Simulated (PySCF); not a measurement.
Spectroscopy problems

PySCF 2.14.0 with density-fitted response routines calculation with GIAO PBE0/pcSseg-1 shieldings and GFN2-xTB geometry; gas phase, non-relativistic, one averaged value for each set of equivalent atoms, single conformer.

References, each an isolated molecule treated in the same way: ¹H (31.72 ppm), ¹³C (186.93 ppm) against TMS. Splittings of carbon signals by F and P are missing where no couplings were computed. Where no couplings were computed, multiplicities follow the n + 1 count of equivalent neighbours, and m marks all less simple cases (inequivalent or close neighbours, rings, F or P nearby). Shifts are as computed. Against solution values, carbons near 30 ppm lie about +3 ppm off and those near 130 ppm about +5 ppm; carbons on Cl a further +6 ppm. Of 1309 compounds with measured shifts, 239 miss one by over three times the rms of a fit or turn the order of signals round; such compounds aren't used in these exercises. Carbons bonded to Cl come out too deshielded. OH and NH positions are gas-phase values without hydrogen bonding to other molecules.

(1) C7H6ClF. ¹H NMR (400 MHz, computed): δ 7.67 (m, 2H), 7.52 (m, 2H), 5.92 (m, 2H). ¹³C{¹H} NMR (computed): δ 144.4 (C), 142.6 (C), 135.0 (CH), 129.3 (CH), 86.4 (CH2). What is it?

(2) C5H4FN3. ¹H NMR (400 MHz, computed): δ 9.21 (m, 1H), 7.95 (m, 1H), 7.19 (m, 1H), 6.61 (m, 1H). ¹³C{¹H} NMR (computed): δ 180.0 (C), 179.7 (C), 176.3 (CH), 143.2 (CH), 142.7 (CH2). What is it?

(3) C4H7NOSi. ¹H NMR (500 MHz, computed): δ 10.00 (m, 1H), 7.88 (d, 1H), 5.56 (m, 1H), 2.95 (s, 3H), 0.86 (br s, 1H). ¹³C{¹H} NMR (computed): δ 230.5, 203.6, 177.0, 33.1. What is it?

Answers

(1) `InChI=1S/C7H6ClF/c8-7-3-1-6(5-9)2-4-7/h1-4H,5H2`. Rings plus π bonds: 4 (1 ring in the answer). 5 carbon signals for 7 carbons: some carbons are equivalent by symmetry or fast rotation. Carbon types of the structure: 2 × C, 4 × CH, 1 × CH2, which accounts for all hydrogens. δC 144.4: aromatic carbon bearing chlorine. δC 142.6: substituted aromatic carbon. δC 135.0, 129.3: aromatic CH; the aromatic region. δC 86.4: sp3 CH2 bonded to F, on an aromatic ring; the inductive effect lowers its shielding.

The data come from this structure; uniqueness wasn't tested.

(2) SMILES C=Cc1ncnc(F)n1. Rings plus π bonds: 5 (1 ring in the answer). 5 carbon signals for 5 carbons: no two carbons are equivalent. Carbon types of the structure: 2 × C, 2 × CH, 1 × CH2, which accounts for all hydrogens. δC 179.7: aromatic carbon bearing fluorine; an ipso carbon deshielded by its heteroatom. δC 143.2: alkene CH; an sp2 carbon of a C=C bond. δC 142.7: terminal =CH2 carbon; an sp2 carbon of a C=C bond. δH 9.21: hydrogen on an aromatic CH between two ring heteroatoms; aromatic region.

This is the structure that produced the data.

(3) `CN[Si@@H]1C=CC1=O`. Rings plus π bonds: 3 (1 ring in the answer). 4 carbon signals for 4 carbons: no two carbons are equivalent. Carbon types of the structure: 1 × C, 2 × CH, 1 × CH3, leaving 2 H on heteroatoms. δC 230.5: carbonyl carbon. δC 203.6: β carbon of a C=C–C=O unit; conjugation with the carbonyl draws π density from the β position. δC 177.0: α carbon of a C=C–C=O unit. δH 10.00: hydrogen on a β carbon of a C=C–C=O unit.

The shifts were computed for this structure.

Timing: 3 timed runs behind this (PBE0/pcSseg-1 NMR shielding; inputs of 13 to 15 atoms) needed 17 to 55 s of wall time each, on one thread of Arm Neoverse N1 or Arm Neoverse V2. The hosts were shared, so the times are rough.
